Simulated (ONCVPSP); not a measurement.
**Pa, ONCV: configuration errors across variants**

Pa (Z = 91), optimised norm-conserving Vanderbilt (ONCV), made with ONCVPSP 4.0.1 (LDA (Perdew-Wang 92), fully relativistic). Core [Xe] 4f14 5d10, reference 5f2 6s2 6p6 6d1 7s1 (charge +1). Waves: 6s+7s: rc 2.40 bohr, ncon 3, nbas 7, qcut 5.5 1/bohr, 2 projectors; 6p: rc 1.90 bohr, ncon 3, nbas 7, qcut 4.1 1/bohr, 2 projectors, debl 1.7 Ha; 6d: rc 4.00 bohr, ncon 3, nbas 8, qcut 3.8 1/bohr, 3 projectors, debl 2.5 Ha; 5f: rc 1.65 bohr, ncon 4, nbas 9, qcut 11.1 1/bohr, 2 projectors, debl 2 Ha. Local part: polynomial inside 1.40 bohr (lpopt 4, dvloc0 0 Ha). Core correction: polynomial model core, fcfact 0.6.

Open shells are filled in proportion to 2j + 1.

All-electron excitation energies from the reference (eV): (1) 5f2 6s2 6p6 6d1 7s2 -6.804; (2) 5f2 6s2 6p6 6d1 7s0 12.106; (3) 5f2 6s2 6p6 6d0 7s0 30.165; (4) 5f2 6s2 6p6 6d1 7s0 7p1 3.891.

1 further variants failed, have other tests or too few solved ones, and are left out.

A true bound ghost makes a file unfit for plane-wave use even where its test errors are small: the radial tests pick states by their node count and pass the ghost by.

Errors AE − PS in meV (a dash: test not solved or not reliable):

```tsv
change	(1)	(2)	(3)	(4)	bound ghosts	GHOST(+) flags above zero
base	-0.3	-0.5	+9.1	-0.2	none	s, p3/2, d5/2, p1/2, d3/2
all radii but the core radius scaled by about 0.86 (s 2.06, p 1.62, d 3.44, f 1.42 bohr); local potential polynomial inside 1.20 bohr (lpopt 4, dvloc0 0 Ha)	-0.3	-0.3	-2.0	-0.1	s	p3/2, d5/2, p1/2, d3/2
all radii but the core radius scaled by about 0.90 (s 2.16, p 1.72, d 3.62, f 1.48 bohr); local potential polynomial inside 1.26 bohr (lpopt 4, dvloc0 0 Ha)	-0.4	-0.4	+0.4	-0.1	s, d3/2	p3/2, p1/2
all radii but the core radius scaled by about 0.97 (s 2.32, p 1.84, d 3.86, f 1.60 bohr); local potential polynomial inside 1.34 bohr (lpopt 4, dvloc0 0 Ha)	-0.8	-1.7	+5.1	-0.4	s	p3/2, d5/2, p1/2, d3/2
all radii but the core radius scaled by about 1.08 (s 2.60, p 2.06, d 4.32, f 1.78 bohr); local potential polynomial inside 1.52 bohr (lpopt 4, dvloc0 0 Ha)	-1.8	-3.9	+20	-0.6	none	s, p3/2, d5/2
all radii but the core radius scaled by about 1.15 (s 2.76, p 2.18, d 4.58, f 1.90 bohr); local potential polynomial inside 1.60 bohr (lpopt 4, dvloc0 0 Ha)	-1.8	-3.7	+33	-0.6	none	s, p3/2
all radii but the core radius scaled by about 1.25 (s 3.00, p 2.38, d 5.00, f 2.06 bohr); local potential polynomial inside 1.74 bohr (lpopt 4, dvloc0 0 Ha)	-15	-40	+64	-4.3	none	s, d5/2, d3/2
all radii but the core radius scaled by about 1.33 (s 3.20, p 2.54, d 5.34, f 2.20 bohr); local potential polynomial inside 1.88 bohr (lpopt 4, dvloc0 0 Ha)	-3.0	-7.0	+92	-0.9	d5/2	d3/2
```

Problem. Give the same row for: all radii but the core radius scaled by about 1.20 (s 2.86, p 2.28, d 4.78, f 1.98 bohr); local potential polynomial inside 1.68 bohr (lpopt 4, dvloc0 0 Ha).

Solution. -19, -37, +44, -4.1; bound ghosts: none; GHOST(+) flags above zero: s, d5/2, d3/2.

Time and hardware: 9 timed runs behind this took 12 to 14 s of wall time each (median 13 s), on one thread (processor not recorded).
